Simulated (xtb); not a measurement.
xtb input (GFN1-xTB):

```bash
xtb mol.xyz --gfn 1 --sp --chrg 0 --uhf 1
```
mol.xyz:
```
15

C     -0.55248586     1.40040833    -0.53782509
C     -0.40434339    -0.11930474    -0.32460386
C     -1.71299460    -0.72503629     0.18494553
C      0.72791941    -0.45537738     0.59088577
N      2.02834454    -0.20231928     0.14592625
H      0.38387242     1.83811911    -0.88521767
H     -0.82380145     1.89040471     0.40055380
H     -1.33149782     1.61966513    -1.27283730
H     -0.18544736    -0.56381516    -1.30672648
H     -1.63735214    -1.80937614     0.27681394
H     -2.54077600    -0.49205554    -0.48758116
H     -1.96270101    -0.32111035     1.16985199
H      0.58287662    -0.34778507     1.66049038
H      2.20603127    -0.47038234    -0.81294626
H      2.76181029    -0.53156906     0.75570083
```

End of the output:

```
    14H     0.20255  0.39121   0.797  0.000  0.000
    15H     0.20459  0.39332   0.795  0.000  0.000

Wiberg/Mayer (AO) data.
largest (>0.10) Wiberg bond orders for each atom

 ---------------------------------------------------------------------------
     #   Z sym  total        # sym  WBO       # sym  WBO       # sym  WBO
 ---------------------------------------------------------------------------
     1   6 C    3.995 --     7 H    0.988     6 H    0.986     8 H    0.986
                             2 C    0.973
     2   6 C    3.995 --     4 C    1.035     3 C    1.005     1 C    0.973
                             9 H    0.968
     3   6 C    3.997 --     2 C    1.005    11 H    0.987    12 H    0.987
                            10 H    0.987
     4   6 C    3.397 --     5 N    1.269     2 C    1.035    13 H    0.984
     5   7 N    3.187 --     4 C    1.269    14 H    0.940    15 H    0.939
     6   1 H    1.009 --     1 C    0.986
     7   1 H    1.008 --     1 C    0.988
     8   1 H    1.006 --     1 C    0.986
     9   1 H    1.012 --     2 C    0.968
    10   1 H    1.010 --     3 C    0.987
    11   1 H    1.005 --     3 C    0.987
    12   1 H    1.005 --     3 C    0.987
    13   1 H    1.005 --     4 C    0.984
    14   1 H    0.971 --     5 N    0.940
    15   1 H    0.972 --     5 N    0.939
 ---------------------------------------------------------------------------

Topologies differ in total number of bonds
Writing topology from bond orders to xtbtopo.mol

 dipole moment from electron density (au)
     X       Y       Z
   0.5081  -0.2819  -0.1982  total (Debye):    1.560

           -------------------------------------------------
          | TOTAL ENERGY              -16.998605765276 Eh   |
          | GRADIENT NORM               0.015187790238 Eh/α |
          | HOMO-LUMO GAP               4.598200206092 eV   |
           -------------------------------------------------

------------------------------------------------------------------------
------------------------------------------------------------------------
 total:
 SCF:
```
